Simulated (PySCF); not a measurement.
Cu(CNMe)(N(SiH3)2): 4 charge schemes on one density

Cu(CNMe)(N(SiH3)2), C₂H₉CuN₂Si₂ (singlet state).
Structure used (PBE0-D3(BJ)/def2-SVP), in Å, numbered top down from 1:
```
atom  x, y, z in Å
Cu1    0.0131   -0.0026    0.0613
C2     0.0101   -0.0098    1.8850
N3     0.0025   -0.0105    3.0502
C4    -0.0088   -0.0106    4.4561
H5     0.4654   -0.9281    4.8329
H6    -1.0447    0.0341    4.8223
H7     0.5432    0.8621    4.8335
N8     0.0151    0.0013   -1.7865
Si9    0.0193    1.5304   -2.5731
Si10  -0.0192   -1.5242   -2.5801
H11    1.2145    1.7506   -3.4606
H12    0.0352    2.6342   -1.5525
H13   -1.1872    1.7671   -3.4408
H14   -1.2265   -1.7216   -3.4565
H15   -0.0416   -2.6323   -1.5645
H16    1.1753   -1.7741   -3.4604
```

Density: PBE0/pcSseg-1 (pcSseg-2 on Cu) (PySCF); schemes: Mulliken, IAO, Hirshfeld and ESP-fitted. Geometry: PBE0-D3(BJ)/def2-SVP; no solvent, vibrations or thermal averaging.

Problem. Give the atomic charges in each scheme.

Solution. In e:

```json
{"atom": "Cu1", "environment": "copper bonded to C and N", "Mulliken": "+0.397", "IAO": "+0.651", "Hirshfeld": "+0.284", "ESP-fitted": "+0.407"}
{"atom": "C2", "environment": "carbon bonded to Cu and N", "Mulliken": "+0.294", "IAO": "-0.101", "Hirshfeld": "-0.009", "ESP-fitted": "-0.284"}
{"atom": "N3", "environment": "nitrogen bonded to 2 C", "Mulliken": "-0.462", "IAO": "-0.070", "Hirshfeld": "-0.020", "ESP-fitted": "+0.283"}
{"atom": "C4", "environment": "carbon bonded to N and 3 H", "Mulliken": "-0.064", "IAO": "-0.312", "Hirshfeld": "-0.015", "ESP-fitted": "-0.434"}
{"atom": "H5", "environment": "hydrogen on C4", "Mulliken": "+0.161", "IAO": "+0.187", "Hirshfeld": "+0.079", "ESP-fitted": "+0.189"}
{"atom": "H6", "environment": "hydrogen on C4", "Mulliken": "+0.161", "IAO": "+0.187", "Hirshfeld": "+0.079", "ESP-fitted": "+0.187"}
{"atom": "H7", "environment": "hydrogen on C4", "Mulliken": "+0.162", "IAO": "+0.187", "Hirshfeld": "+0.079", "ESP-fitted": "+0.189"}
{"atom": "N8", "environment": "nitrogen bonded to Cu and 2 Si", "Mulliken": "-1.122", "IAO": "-1.177", "Hirshfeld": "-0.436", "ESP-fitted": "-0.733"}
{"atom": "Si9", "environment": "silicon bonded to N and 3 H", "Mulliken": "+0.640", "IAO": "+0.701", "Hirshfeld": "+0.280", "ESP-fitted": "+0.504"}
{"atom": "Si10", "environment": "silicon bonded to N and 3 H", "Mulliken": "+0.640", "IAO": "+0.701", "Hirshfeld": "+0.281", "ESP-fitted": "+0.494"}
{"atom": "H11", "environment": "hydrogen on Si9", "Mulliken": "-0.127", "IAO": "-0.162", "Hirshfeld": "-0.099", "ESP-fitted": "-0.129"}
{"atom": "H12", "environment": "hydrogen on Si9", "Mulliken": "-0.149", "IAO": "-0.153", "Hirshfeld": "-0.102", "ESP-fitted": "-0.147"}
{"atom": "H13", "environment": "hydrogen on Si9", "Mulliken": "-0.127", "IAO": "-0.162", "Hirshfeld": "-0.099", "ESP-fitted": "-0.129"}
{"atom": "H14", "environment": "hydrogen on Si10", "Mulliken": "-0.127", "IAO": "-0.162", "Hirshfeld": "-0.099", "ESP-fitted": "-0.127"}
{"atom": "H15", "environment": "hydrogen on Si10", "Mulliken": "-0.149", "IAO": "-0.153", "Hirshfeld": "-0.102", "ESP-fitted": "-0.145"}
{"atom": "H16", "environment": "hydrogen on Si10", "Mulliken": "-0.127", "IAO": "-0.162", "Hirshfeld": "-0.099", "ESP-fitted": "-0.126"}
```

Mean size of the charges over all atoms: IAO 0.327 e, Mulliken 0.307 e, ESP-fitted 0.282 e, Hirshfeld 0.135 e. Each set sums to the total charge, 0, to within 0.001 e. The Mulliken scheme counts on each atom the diagonal of the density matrix times the overlap matrix over that atom's basis functions.

Lowest charge. All schemes agree: Mulliken N8 (-1.122); IAO N8 (-1.177); Hirshfeld N8 (-0.436); ESP-fitted N8 (-0.733).

Highest charge. The schemes don't all agree: Mulliken Si9 and Si10 (+0.640); IAO Si9 and Si10 (+0.701); Hirshfeld Cu1 (+0.284); ESP-fitted Si9 (+0.504).

Problem. How closely do the schemes follow one another over all atoms?

Solution. Correlation coefficient and root-mean-square difference: IAO with Hirshfeld 0.98, 0.273 e; IAO with ESP-fitted 0.93, 0.180 e; Mulliken with IAO 0.93, 0.168 e; Mulliken with Hirshfeld 0.92, 0.257 e; Hirshfeld with ESP-fitted 0.89, 0.191 e; Mulliken with ESP-fitted 0.75, 0.276 e.

Problem. How many electrons does the Mulliken scheme count on N3?

Solution. Z − q = 7 − (-0.462) = 7.462.

Problem. Sum the charges by element, for elements with more than one atom.

Solution. 
```
element  atoms  Mulliken     IAO  Hirshfeld  ESP-fitted
      C      2    +0.230  -0.413     -0.024      -0.718
      N      2    -1.584  -1.247     -0.457      -0.450
      H      9    -0.323  -0.392     -0.364      -0.238
     Si      2    +1.280  +1.402     +0.561      +0.998
```

The run behind these numbers computed NMR shieldings as well. Time: 2.5 min (grids of density and orbitals included); peak memory 1.2 GiB. Hardware: one thread, AMD EPYC (x86_64), shared host.
